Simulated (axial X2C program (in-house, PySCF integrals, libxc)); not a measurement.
**Curves of LvBr by EOM-EA-CCSD**

Computed with an axial X2C code built on PySCF integrals: two-component X2C with atomic mean-field Coulomb and Gaunt terms, Gaussian nuclei, basis Lv dyall-acv3z, Br dyall-acv3z with contracted cores.

Energies in eV from the lowest point of the lowest state; states are followed by energy order within each Ω. Reference: LvBr⁺, 12 electrons correlated in 92 virtual spinors with an MP2 remainder; levels at this size can be off by some tenths of an eV. Masses 293.000 and 78.918 u.

```
R (Å)  (1)Ω=3/2  (1)Ω=1/2  (2)Ω=1/2  (3)Ω=1/2  (3)Ω=3/2
2.625    0.2926    1.5546    3.4968    4.4342    5.2655
2.739    0.0750    1.2028    3.3737    4.3449    5.1732
2.853    0.0000    1.0105    3.3817    4.3885    5.2116
2.981    0.0297    0.9265    3.4919    4.5387    5.3544
3.110    0.1373    0.9377    3.6669    4.7524    5.5598
3.281    0.3514    1.0462    3.9509    5.0841    5.6121
```

(1) Fit the curves (1)Ω=3/2, (1)Ω=1/2, (2)Ω=1/2, (3)Ω=1/2 near their minima.

For LvBr⁺ at CCSD, and between the minima:

Re = 2.723 Å, ωe = 216.9 cm⁻¹; removing the electron costs 6.834 eV without zero-point terms.

T1 of the reference reaches 0.039 (Lee–Taylor). Curves followed by order can swap character. Number of frozen shells: Lv 6 s, 5 p, 4 d, 2 f; Br 3 s, 2 p, 1 d. Roots with under 60 % one-particle weight at any point are counted in the labels but not shown, and the list ends where the roots sought for some Ω run out; states that need a further excitation are missing and may lie low or lowest. Curves with a minimum but no constants failed the fit check.

## Answers

(1) At EOM-EA-CCSD from LvBr⁺ (the fit fixes ωe to about one per cent; ωe of higher roots by this method can be off by ten per cent):

```tsv
state	Te (cm⁻¹)	Re (Å)	ωe (cm⁻¹)
(1)Ω=3/2	0	2.878	171.6
(1)Ω=1/2	7450	3.025	147.2
(2)Ω=1/2	27150	2.785	191.8
(3)Ω=1/2	35060	2.751	205.4
```

Run times: 7 timed runs behind this (inputs of 2 atoms) took 14 s to 3.4 min of wall time each (median 18 s), on one thread of AMD EPYC 7B13 (Zen 3). The hosts were shared with other jobs, which can slow a run.
